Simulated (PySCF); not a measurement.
Species: C2H3F3O2S.
InChI=1S/C2H3F3O2S/c1-8(6,7)2(3,4)5/h1H3

Torsions of this conformer, `[CH3:1][S:2](=[O:3])(=[O:4])[C:5]([F:6])([F:7])[F:8]`: C1–S2–C5–F6 174°.

The closed-shell ground state was solved at several levels (PySCF, density fitting, gas phase, non-relativistic). Isolated species at its PBE0-D3(BJ)/def2-SVP geometry, gas phase.

```json
{"level": "CAM-B3LYP/def2-SVPD", "basis functions": "206", "HOMO (eV)": "-10.70", "LUMO (eV)": "0.69", "gap (eV)": "11.39", "dipole (D)": "4.03"}
{"level": "CAM-B3LYP/pcSseg-2", "basis functions": "337", "HOMO (eV)": "-10.71", "LUMO (eV)": "0.90", "gap (eV)": "11.61", "dipole (D)": "4.03"}
```

Problem. Estimate the row for PBE0/pcSseg-1, a basis of 158 functions; the other rows only guide the guess.

Solution. HOMO -9.09 eV, LUMO 0.62 eV, gap 9.71 eV, dipole 3.82 D.

Problem. Over all these levels, which gives the widest orbital gap and which the narrowest?

Solution. CAM-B3LYP/pcSseg-2 (range-separated hybrid) has the widest, 11.61 eV, and PBE0/pcSseg-1 (global hybrid, 25 % exact exchange) the narrowest, 9.71 eV. Functional and basis both differ between the two, so the spread mixes both effects.

Problem. How far do the dipole and the HOMO energy spread over the levels?

Solution. The dipole runs from 3.82 to 4.03 D (mean 3.96 D) and the HOMO from -10.71 to -9.09 eV.

Wall time of the runs with 11 atoms in the input: PBE0/pcSseg-1 NMR shielding, 15 s; CAM-B3LYP/pcSseg-2 NMR shielding, 71 s; TDDFT CAM-B3LYP/def2-SVPD, 1.9 min. They ran on one thread (processor not recorded). The times give a sense of scale, and aren't a controlled comparison.
